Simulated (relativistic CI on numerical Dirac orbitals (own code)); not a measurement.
Radial parameters of Og14+

Calculated at this level of theory: Dirac-Coulomb-Breit CI, separate exchange-only KLI orbitals for each configuration, QED by a radiative potential, unscaled Slater integrals (own radial code, finite nucleus).

Slater integrals F^k, G^k are unscaled and averaged over j, outside the closed core [Xe] 4f14 5d10 5f14; ζ comes from projecting the Hamiltonian with its Breit term on Σ l·s of the shell.

- 6s2 6p6 6d4: F^2(6d,6d) = 94534, F^4(6d,6d) = 65627, ζ(6d) = 28472 cm⁻¹; <r>(6d) = 1.143, <r^2>(6d) = 1.452 (bohr units).
- 6s2 6p6 6d3 7s: F^2(6d,6d) = 94637, F^4(6d,6d) = 65686, ζ(6d) = 28762, G^2(6d,7s) = 45247 cm⁻¹; <r>(6d) = 1.14, <r^2>(6d) = 1.447, <r>(7s) = 1.455, <r^2>(7s) = 2.336 (bohr units).
- 6s2 6p6 6d3 6f: F^2(6d,6d) = 94634, F^4(6d,6d) = 65680, ζ(6d) = 28844, F^2(6d,6f) = 77252, F^4(6d,6f) = 51433, G^1(6d,6f) = 87746, G^3(6d,6f) = 56265, G^5(6d,6f) = 41284, ζ(6f) = 3151.7 cm⁻¹; <r>(6d) = 1.14, <r^2>(6d) = 1.447, <r>(6f) = 1.434, <r^2>(6f) = 2.295 (bohr units).

(1) Give the Racah parameters of the d shell in 6s2 6p6 6d4.

Averages of the first 10 configurations, taken without configuration mixing, which lowers the lowest level and can move excited configurations by several eV; other configurations of the list can lie among them:

```json
{"Configuration": "6s2 6p6 6d4", "Parity": "even", "States": "210", "Average energy above the lowest level (eV)": "22.6"}
{"Configuration": "6s2 6p6 6d3 7s", "Parity": "even", "States": "240", "Average energy above the lowest level (eV)": "52.3"}
{"Configuration": "6s2 6p6 6d3 6f", "Parity": "odd", "States": "1680", "Average energy above the lowest level (eV)": "99.1"}
{"Configuration": "6s2 6p5 6d5", "Parity": "odd", "States": "1512", "Average energy above the lowest level (eV)": "124.4"}
{"Configuration": "6s2 6p6 6d3 7p", "Parity": "odd", "States": "720", "Average energy above the lowest level (eV)": "90.2"}
{"Configuration": "6s2 6p6 6d2 7s 7p", "Parity": "odd", "States": "540", "Average energy above the lowest level (eV)": "120.3"}
{"Configuration": "6s2 6p6 6d3 5g", "Parity": "even", "States": "2160", "Average energy above the lowest level (eV)": "101.6"}
{"Configuration": "6s2 6p6 6d2 6f 7s", "Parity": "odd", "States": "1260", "Average energy above the lowest level (eV)": "129.9"}
{"Configuration": "6s2 6p6 6d2 5g 7p", "Parity": "odd", "States": "4860", "Average energy above the lowest level (eV)": "168.2"}
{"Configuration": "6s2 6p6 6d3 8s", "Parity": "even", "States": "240", "Average energy above the lowest level (eV)": "137.4"}
```

Results:

(1) B = F²/49 − 5F⁴/441 = 1185 cm⁻¹ and C = 35F⁴/441 = 5209 cm⁻¹.

Timing: the calculation behind this took 2.1 s (wall time) on one thread of Intel Xeon 6975P-C (Granite Rapids). The host was shared, so the time is rough.
